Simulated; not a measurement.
Born–Oppenheimer molecular dynamics of FGaH$_{2}$ (4 atoms, charge 0, multiplicity 1). It starts from a relaxed structure.

All numbers below come from an electronic-structure code, RKS r2SCAN-D4/def2-SVP.

```yaml
ensemble: NVE (velocity Verlet)
time_step: 0.5 fs
steps_asked: 100
starting_velocities_drawn_for: 300 K
seed: 563738
```

First frame:

```xyz
4
Properties=species:S:1:pos:R:3
F -0.553 -0.497 1.445
Ga 0.058 0.023 -0.119
H -0.882 -0.329 -1.304
H 1.432 0.743 -0.043
```

Problem. What does the run give?

Solution. The run went to its last step.

```json
{
 "steps done": "100",
 "time covered": "50 fs",
 "mean temperature over the second half": "156 K",
 "spread of the potential energy over the second half": "4.5 meV per atom",
 "mean potential energy of the second half above the start": "9.3 meV per atom"
}
```

The conserved energy stayed within 0.12 meV per atom of its start (net change 0.008 meV per atom), so the integration is sound. A run of 0.05 ps of so small a system gives no equilibrium averages.

Problem. What happens to the structure?

Solution. The same pairs are bonded in the first frame and the last. Pairs count as bonded within 1.25 times the sum of covalent radii (0.12 Å more for H–H). Another seed would give other details.

Problem. How do temperature and energy run in time?

Solution. 
```
time (fs)  T (K)  potential energy less start (eV)  conserved less start (meV/atom)
      0.0    300                             0.000                             0.00
      1.5    241                             0.015                             0.03
      3.0    131                             0.044                             0.09
      4.5     90                             0.055                             0.11
      6.0    147                             0.040                             0.06
      7.5    205                             0.025                             0.01
      9.0    177                             0.032                             0.02
     10.5     80                             0.057                             0.07
     12.0      7                             0.076                             0.11
     13.5     37                             0.068                             0.10
     15.0    143                             0.041                             0.04
     16.5    214                             0.022                             0.01
     18.0    183                             0.030                             0.03
     19.5    106                             0.051                             0.09
     21.0    100                             0.052                             0.11
     22.5    190                             0.029                             0.05
     24.0    276                             0.006                             0.01
     25.5    265                             0.009                             0.02
     27.0    168                             0.034                             0.07
     28.5     86                             0.056                             0.11
     30.0     97                             0.053                             0.09
     31.5    173                             0.033                             0.04
     33.0    207                             0.024                             0.01
     34.5    141                             0.041                             0.04
     36.0     44                             0.067                             0.10
     37.5     36                             0.069                             0.11
     39.0    132                             0.044                             0.05
     40.5    223                             0.020                             0.01
     42.0    221                             0.021                             0.02
     43.5    145                             0.040                             0.07
     45.0     94                             0.054                             0.11
     46.5    137                             0.043                             0.08
     48.0    229                             0.018                             0.03
     49.5    264                             0.009                             0.00
```

Run time: 54 s on 1 thread of Intel(R) Xeon(R) 6975P-C (Granite Rapids), with other jobs on the host, peak memory 0.22 GiB.
